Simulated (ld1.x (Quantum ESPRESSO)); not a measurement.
Logarithmic derivatives: He (Z = 2), TM

- Element: He
- Generator: ld1.x (Quantum ESPRESSO) 7.5
- Type: norm-conserving Troullier–Martins (Kleinman–Bylander form)
- Functional: PBE
- Relativity: scalar-relativistic
- Frozen core: none
- Valence charge: 2
- Reference configuration: 1s1 (charge +1)
- Partial waves: 1s (bound): rc 0.45 bohr
- Local potential: all-electron potential smoothed inside 0.35 bohr (lloc = -1)
- Core correction: none

The phase is arctan(r·u′/u) with u = r·R(r), unwrapped; energies in Ry, scanned from -5 to 5 Ry. A pole is an energy at which the radial function vanishes at the test radius. The pseudo phase is shifted by a multiple of π to meet the all-electron one at the reference energy, and phase errors are pseudo minus all-electron; the curves can meet again beyond the range given. Levels narrower than the energy grid can be missing from the lists of poles.

Task: For each channel, where are the poles, and over which energies does the pseudopotential scatter like the atom?

Result:

```json
{"channel": "s", "radius (bohr)": "0.50", "reference energy (Ry)": "-2.88", "poles, all-electron": "none", "poles, pseudo": "none", "unbroken range about the reference energy with phases within 0.05 rad": "the whole range", "phase error 1 Ry above the reference energy (rad)": "+0.000"}
```

Phases in the s channel:

| E (Ry) | all-electron | pseudo |
| --- | --- | --- |
| -5.00 | 0.301 | 0.301 |
| -4.48 | 0.236 | 0.236 |
| -3.96 | 0.168 | 0.168 |
| -3.44 | 0.095 | 0.095 |
| -2.92 | 0.019 | 0.019 |
| -2.40 | -0.060 | -0.060 |
| -1.88 | -0.141 | -0.141 |
| -1.36 | -0.223 | -0.223 |
| -0.84 | -0.306 | -0.305 |
| -0.32 | -0.387 | -0.387 |
| 0.20 | -0.467 | -0.466 |
| 0.72 | -0.543 | -0.543 |
| 1.24 | -0.616 | -0.616 |
| 1.76 | -0.686 | -0.685 |
| 2.28 | -0.751 | -0.750 |
| 2.80 | -0.811 | -0.811 |
| 3.32 | -0.868 | -0.867 |
| 3.84 | -0.920 | -0.920 |
| 4.36 | -0.969 | -0.968 |
| 4.88 | -1.014 | -1.013 |

Run time: the run behind this took 1.5 s (wall time) on one thread (processor not recorded).
